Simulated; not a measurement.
All-electron atom: the einsteinium ion Es+ in [Rn] 5f10 7s2 (not the ground configuration). Method: scalar-relativistic Kohn-Sham, PBE, spin-unpolarised, spherical densities, finite nucleus; Fermi nuclear charge, rms radius 5.85 fm (estimated from 0.836 A^(1/3) + 0.57 fm); computed with a radial shooting solver on a logarithmic mesh with Libxc functionals.

Normalised radial functions P(r) = r R(r), r in bohr:

```
   r/bohr * 6s, o 7s (the largest magnitude, 1.08, reaches the edge; | marks zero, & curves that meet)
 0.002458                             |o *
 0.003973                             |o  *
 0.006369                             |o *
  0.01021                             |o*
  0.01637                           *o|
  0.02646                        *  o |
  0.04241                         *  o|
    0.068                             |o  *
    0.109                             | o    *
   0.1762                      *    o |
   0.2824                        *  o |
   0.4528                             |    o         *
    0.726                       *  o  |
    1.173  *                   o      |
    1.881                *            |       o
    3.015                           * |               o
    4.834                             *        o
    7.813                             *o
```

6s: eigenvalue -69.985 eV, 5 radial nodes at r = 0.0134, 0.0561, 0.145, 0.316, 0.675 bohr, <r> = 1.26 bohr, 90 % of the charge inside 1.80 bohr. 7s: eigenvalue -10.904 eV, 6 radial nodes at r = 0.0134, 0.0561, 0.144, 0.314, 0.656, 1.50 bohr, <r> = 3.34 bohr, 90 % of the charge inside 4.83 bohr.

Run time: the calculation behind this took 0.21 s of wall time on one thread (processor not recorded).
